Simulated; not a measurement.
The numbers below are computed, except where a source is named.
Mn15+, 10 electrons, occupied as [Ne] (the NIST ground configuration). Code: a radial shooting solver on a logarithmic mesh with Libxc functionals. Model: non-relativistic Kohn-Sham, PBE, spin-unpolarised, spherical densities, point nucleus.

Normalised radial functions P(r) = r R(r), r in bohr:

r              2s       3s       3p
0.002015   0.1432   0.0683   0.0010
0.00282    0.1963   0.0937   0.0018
0.003946   0.2670   0.1274   0.0036
0.005477   0.3563   0.1699   0.0067
0.007665   0.4710   0.2246   0.0129
0.01073    0.6080   0.2897   0.0242
0.01501    0.7576   0.3606   0.0450
0.02083    0.8929   0.4239   0.0806
0.02916    0.9745   0.4600   0.1424
0.0408     0.9248   0.4304   0.2412
0.05709    0.6524   0.2896   0.3856
0.07925    0.1073   0.0147   0.5626
0.1109    -0.6986  -0.3767   0.7340
0.1552    -1.5267  -0.7273   0.7863
0.2172    -1.9868  -0.7602   0.5622
0.3015    -1.8030  -0.2625  -0.0135
0.4218    -1.1089   0.6524  -0.8088
0.5903    -0.4197   1.3317  -1.3260
0.826     -0.0828   1.1809  -1.1383
1.147     -0.0072   0.5362  -0.5341
1.605     -0.0002   0.1056  -0.1142
2.245     0.0000   0.0070  -0.0086

2s: eigenvalue -1189.3 eV, 1 radial node at r = 0.0833 bohr, <r> = 0.278 bohr, 90 % of the charge inside 0.428 bohr. 3s (empty): eigenvalue -446.53 eV, 2 radial nodes at r = 0.0804, 0.335 bohr, <r> = 0.700 bohr, 90 % of the charge inside 1.01 bohr. 3p (empty): eigenvalue -416.16 eV, 1 radial node at r = 0.300 bohr, <r> = 0.687 bohr, 90 % of the charge inside 1.01 bohr.

Cost: the run behind this took 0.81 s (wall time) on one thread (processor not recorded).
